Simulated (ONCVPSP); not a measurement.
## radium, ONCV: configuration errors across variants

Ra, optimised norm-conserving Vanderbilt (ONCV), made with ONCVPSP 4.0.1 (PBE, scalar-relativistic). Core [Xe] 4f14 5d10, reference 6s2 6p6 7s2. Waves: 6s+7s: rc 2.55 bohr, ncon 4, nbas 7, qcut 4.5 1/bohr, 2 projectors; 6p: rc 3.10 bohr, ncon 5, nbas 8, qcut 3.6 1/bohr, 1 projector; d scattering state at 0.03 Ha: rc 2.75 bohr, ncon 3, nbas 7, qcut 3.8 1/bohr, 1 projector. Local part: polynomial inside 2.00 bohr (lpopt 5, dvloc0 0 Ha). Core correction: polynomial model core, fcfact 0.75.

In the d channel the program set the typed energies aside and used 0.050 Ha.

All-electron excitation energies from the reference (eV): (1) 6s2 6p6 7s1 5.446; (2) 6s2 6p6 7s0 15.593; (3) 6s2 6p6 7s1.5 2.169; (4) 6s2 6p6 6d1 7s1 1.981.

Errors AE − PS in meV (a dash: test not solved or not reliable):

```tsv
change	(1)	(2)	(3)	(4)	bound ghosts	GHOST(+) flags above zero
base	-0.9	-2.9	-0.4	-3.6	none	s
p: qcut 3.7	-1.0	-3.0	-0.4	-3.6	none	s
d: rc 2.55, qcut 4.1	-0.9	-2.9	-0.4	-3.8	none	s
core correction polynomial model core, fcfact 0.56	-0.9	-2.9	-0.4	-3.6	none	s
core correction none	-0.6	+0.6	-0.3	-2.7	none	s
```

Task: Give the same row for: all radii but the core radius scaled by about 1.23 (s 3.14, p 3.82, d 3.40 bohr); local potential polynomial inside 2.46 bohr (lpopt 5, dvloc0 0 Ha).

Result: -0.9, -2.0, -0.4, -4.9; bound ghosts: none; GHOST(+) flags above zero: none.

Run times: 6 timed runs behind this took 3.6 to 4.2 s of wall time each (median 3.8 s), on one thread (processor not recorded).
